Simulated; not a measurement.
Hs11+, 97 electrons, occupied as [Rn] 5f11. All-electron calculation, scalar-relativistic Kohn-Sham, r2SCAN, spin-polarised, spherical densities, finite nucleus; open shells are filled with parallel spins first (spin-orbit coupling, left out, can overturn this in heavy ions); meta-GGA in the generalised Kohn-Sham scheme; Fermi nuclear charge, rms radius 5.97 fm (estimated from 0.836 A^(1/3) + 0.57 fm). Program: a radial shooting solver on a logarithmic mesh with Libxc functionals.

Radial electron density D(r) = 4 pi r^2 rho(r):

```
   r/bohr * D(r) (the largest magnitude, 224, reaches the edge; | marks zero)
0.0008225 |          *
 0.001088 |              *
 0.001452 |                  *
 0.001921 |                        *
 0.002562 |                             *
 0.003389 |                                   *
 0.004521 |                                       *
 0.005981 |                                        *
 0.007978 |                                      *
  0.01056 |                                   *
  0.01408 |                                  *
  0.01863 |                                       *
  0.02484 |                                                 *
  0.03287 |                                                      *
  0.04384 |                                                 *
  0.05801 |                                          *
  0.07737 |                                                 *
   0.1024 |                                                     *
   0.1365 |                                        *
   0.1807 |                                    *
    0.241 |                                        *
   0.3188 |                         *
   0.4252 |               *
   0.5626 |               *
   0.7504 |          *
   0.9929 |     *
    1.324 | *
    1.752 *
    2.337 *
    3.092 *
```

D(r) has 5 maxima, at r = 0.00584, 0.0329, 0.0953, 0.226, 0.507 bohr, and minima at 0.0131, 0.0585, 0.163, 0.443 bohr, inside which lie 1.79, 10.56, 30.17, 63.22 electrons.

Run time: the run behind this needed 0.3 s of wall time on one thread (processor not recorded).
